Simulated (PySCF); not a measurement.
Molecule: `InChI=1S/CBr2ClF/c2-1(3,4)5`.

Numbering as in the mapped SMILES `[F:1][C:2]([Cl:3])([Br:4])[Br:5]`.

Geometry PBE0-D3(BJ)/def2-SVP throughout; GIAO in PySCF 2.14, gas phase, one conformer, non-relativistic; equivalent atoms averaged; functional PBE0.

Question: How do the shifts δ (against CFCl3, TMS, HCl, HBr at the same level) depend on the basis set? (ppm; last column core-seconds on shared hosts with different chips, so compare them loosely)

Answer: 
```tsv
basis set	functions	F1	C2	Cl3	Br4/Br5	core-s
STO-3G	55	-19.0	117.7	182.3	515.9	5.6
pcSseg-0	81	5.7	160.8	556.4	1463.7	6
6-31G	85	11.6	141.7	553.7	1328.7	11
cc-pVDZ	100	12.2	150.4	526.8	1282.8	16
6-31G*	110	12.9	140.7	531.5	1263.9	15
def2-SVP	110	9.6	148.3	504.2	1297.8	14
pcSseg-1	140	10.4	148.3	591.2	1457.9	13
aug-cc-pVDZ	145	11.3	145.1	556.0	1324.4	14
cc-pVTZ	180	11.6	149.2	546.1	1314.3	20
def2-TZVP	195	10.5	151.0	591.4	1344.3	31
pcSseg-2	241	10.7	153.8	578.4	1403.9	31
```

Question: Which nucleus moves most, in ppm?

Answer: Br4/Br5 (bromine bonded to C): from 515.9 ppm with STO-3G to 1463.7 ppm with pcSseg-0. The smallest spread is 31.9 ppm, at F1.

Question: Taking the largest basis, pcSseg-2 (241 functions), as the yardstick, rank the others by their worst heavy-atom deviation.

Answer: pcSseg-1 54.0 ppm (140 functions), def2-TZVP 59.6 ppm (195 functions), pcSseg-0 59.8 ppm (81 functions), 6-31G 75.2 ppm (85 functions), aug-cc-pVDZ 79.5 ppm (145 functions), cc-pVTZ 89.6 ppm (180 functions), def2-SVP 106.1 ppm (110 functions), cc-pVDZ 121.1 ppm (100 functions), 6-31G* 140.0 ppm (110 functions), STO-3G 888.0 ppm (55 functions).

Relativistic effects, spin–orbit coupling among them, are left out; they matter for Br and for the light atoms bonded to it.

A small basis that lands close on one nucleus may do so by chance; judge by the trend and by all nuclei.

Hardware used for the timed runs behind this: one thread of Arm Neoverse V2 or Intel Xeon Platinum 8259CL (where recorded). Some machines were shared with other jobs.
